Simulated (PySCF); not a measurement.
C5H15BN3, charge -1, singlet, at a GFN2-xTB geometry (a state made from the parent by changing its charge) (in this run its highest filled SCF level lies above zero, so its values depend strongly on the basis, on diffuse functions most of all); R2SCAN/STO-3G (PySCF).

A correct input:

The PySCF input:
```python
from pyscf import gto, scf, dft

mol = gto.Mole()
mol.atom = '''
    C     0.822350   -1.859073   -1.832491
    N    -0.214962   -1.147505   -1.189034
    B    -0.133021   -0.221644   -0.210595
    N    -1.364684    0.511783    0.199417
    C    -1.563353    0.984835    1.531708
    C    -2.589952    0.232913   -0.481288
    N     1.079704    0.285568    0.585451
    C     2.182781   -0.582410    0.847299
    C     1.496732    1.634317    0.367129
    H     1.035845   -2.839068   -1.349107
    H     0.524744   -2.099891   -2.875640
    H     1.809083   -1.341717   -1.912757
    H    -2.208380    0.307873    2.133064
    H    -2.055848    1.977115    1.541616
    H    -0.599502    1.065717    2.027997
    H    -3.162877    1.158902   -0.678273
    H    -3.255058   -0.443156    0.092346
    H    -2.331240   -0.252962   -1.418330
    H     2.985619   -0.534443    0.080917
    H     2.660638   -0.327417    1.815885
    H     1.827821   -1.609388    0.899366
    H     0.625231    2.245190    0.141880
    H     1.999846    2.048795    1.263741
    H     2.217427    1.740255   -0.474702
'''
mol.basis = 'sto-3g'
mol.charge = -1
mol.spin = 0
mol.verbose = 4
mol.build()

mf = dft.RKS(mol)
mf.xc = 'r2scan'
mf.kernel()
```

It converges to -383.57571 Eh.

Edit:
```diff
 mf.xc = 'r2scan'
+mf.disp = 'd3-bj'
 mf.kernel()
```

Predict the outcome of the edited job.

The dispersion key is misspelt. The program stops before any SCF cycle: `ValueError: Unknown dispersion version d3-bj.`.

Edit:
```diff
 mol.basis = 'sto-3g'
-mol.charge = -1
+mol.charge = 0
 mol.spin = 0
```

What happens when this is run?

The charge was typed as 0. The program stops before any SCF cycle: `RuntimeError: Electron number 71 and spin 0 are not consistent`.

Edit:
```diff
 mf.xc = 'r2scan'
+mf.grids.level = 0
 mf.kernel()
```

What does the program do after this edit?

grids.level = 0 is too coarse. The run ends without an error, but with the wrong result: -383.54309 Eh against -383.57571 Eh for the correct input (20.47 kcal/mol). Signs: electrons on the grid 71.996 in place of 72.000.

Edit:
```diff
 mol.atom = '''
-    C     0.822350   -1.859073   -1.832491
-    N    -0.214962   -1.147505   -1.189034
-    B    -0.133021   -0.221644   -0.210595
-    N    -1.364684    0.511783    0.199417
-    C    -1.563353    0.984835    1.531708
-    C    -2.589952    0.232913   -0.481288
-    N     1.079704    0.285568    0.585451
-    C     2.182781   -0.582410    0.847299
-    C     1.496732    1.634317    0.367129
-    H     1.035845   -2.839068   -1.349107
-    H     0.524744   -2.099891   -2.875640
-    H     1.809083   -1.341717   -1.912757
-    H    -2.208380    0.307873    2.133064
-    H    -2.055848    1.977115    1.541616
-    H    -0.599502    1.065717    2.027997
-    H    -3.162877    1.158902   -0.678273
-    H    -3.255058   -0.443156    0.092346
-    H    -2.331240   -0.252962   -1.418330
-    H     2.985619   -0.534443    0.080917
-    H     2.660638   -0.327417    1.815885
-    H     1.827821   -1.609388    0.899366
-    H     0.625231    2.245190    0.141880
-    H     1.999846    2.048795    1.263741
-    H     2.217427    1.740255   -0.474702
+C     0.82234992   -1.85907293   -1.83249116
+N    -0.21496222   -1.14750505   -1.18903450
+B    -0.13302068   -0.22164444   -0.21059546
+N    -1.36468441    0.51178339    0.19941677
+C    -1.56335269    0.98483549    1.53170800
+C    -2.58995172    0.23291338   -0.48128805
+N     1.07970432    0.28556758    0.58545128
+C     2.18278150   -0.58241049    0.84729881
+C     1.49673169    1.63431705    0.36712916
+H     1.03584478   -2.83906792   -1.34910707
+H     1.03584478   -2.83906792   -1.34910707
+H     0.52474368   -2.09989070   -2.87564024
+H     1.80908313   -1.34171669   -1.91275670
+H    -2.20838032    0.30787278    2.13306412
+H    -2.05584836    1.97711490    1.54161557
+H    -0.59950197    1.06571669    2.02799652
+H    -3.16287702    1.15890243   -0.67827315
+H    -3.25505786   -0.44315568    0.09234644
+H    -2.33124032   -0.25296230   -1.41833047
+H     2.98561914   -0.53444333    0.08091698
+H     2.66063814   -0.32741726    1.81588458
+H     1.82782067   -1.60938767    0.89936632
+H     0.62523077    2.24518958    0.14187961
+H     1.99984568    2.04879542    1.26374127
+H     2.21742703    1.74025541   -0.47470176
 '''
```

What does the program do after this edit?

The line of atom 10 was pasted twice. The program stops before any SCF cycle: `RuntimeError: Electron number 73 and spin 0 are not consistent`.

Edit:
```diff
 mol.spin = 0
+mol.max_memory = 4
 mol.build()
```

What happens when this is run?

max_memory was typed in GB, but PySCF reads MB. The program accepts it and gives the same energy as the correct input, -383.57571 Eh, so here the slip does no harm.
